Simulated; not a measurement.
Correlation energies from several functionals, in hartree. Species: Se4+ [Ar] 3d10 4s2; P [Ne] 3s2 3p3; Cu+ [Ar] 3d10. Calculated with a radial shooting solver on a logarithmic mesh with Libxc functionals: non-relativistic Kohn-Sham, PBE, spin-polarised, spherical densities, point nucleus. Every spin shell is full or empty, so the densities are truly spherical. Functionals are evaluated on that one density, not self-consistently.

functional     Se4+         P      Cu+
PW92        -2.8619   -1.1127  -2.5138
VWN5        -2.8753   -1.1184  -2.5258
PZ          -2.8592   -1.1079  -2.5092
Wigner      -1.6153  -0.68831  -1.4921
Chachiyo    -2.8223   -1.0902  -2.4748
PBE         -1.4946  -0.52490  -1.3261
LYP         -1.5123  -0.56727  -1.3502
P86         -1.7039  -0.59554  -1.5020
PW91        -1.6303  -0.57626  -1.4399
AM05        -2.6422   -1.0070  -2.3143
TPSS        -1.4987  -0.53001  -1.3293
revTPSS     -1.5194  -0.54490  -1.3502
SCAN        -1.5050  -0.52345  -1.3407
r2SCAN      -1.5162  -0.52818  -1.3474
B95         -1.8313  -0.60086  -1.5851

Time and hardware: 3 timed runs behind this took 0.13 to 0.18 s of wall time each, on one thread (processor not recorded).
